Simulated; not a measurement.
Relaxation path of C2H6Si (intended: SMILES C=C[SiH3]) (all coordinates scaled by 1.40). Level of theory: PBE0/def2-TZVP, restricted as run.

SMILES: C=C[SiH3]
```xyz
9

C      2.0808    -0.1718    -0.4624
C      0.6944     0.1333     0.7496
Si    -1.7806     0.0639     0.0016
H      1.7950    -0.4701    -1.9253
H      3.5242    -0.1239     0.0088
H      1.0133     0.4289     2.2052
H     -2.7719    -1.3948     1.0631
H     -1.9006    -0.3562    -2.0107
H     -2.6546     1.8907     0.3701
```
Charge 0, spin multiplicity 1.

Energy above the end point at the optimiser's evaluations (trial steps that it rejected included):

```
evaluation | kcal/mol
        1 | ############################## 347.17
        2 | #################### 230.72
        3 | ########### 125.67
        4 | ###### 65.52
        5 | ### 33.73
        6 | # 9.63
        7 |  1.63
        8 |  0.32
        9 |  0.12
       10 |  0.02
       11 |  0.00
       12 |  0.00
       13 |  0.00
```

Distances along the way (Å):

```
evaluation  C2–Si3  Si3–H8  Si3–H7
----------  ------  ------  ------
1             2.59    2.06    2.06
3             2.73    1.76    1.79
5             2.35    1.52    1.52
8             1.86    1.49    1.49
10            1.86    1.49    1.49
13            1.86    1.49    1.49
```

Outcome: the intended bonds are there; minimum (Cs).
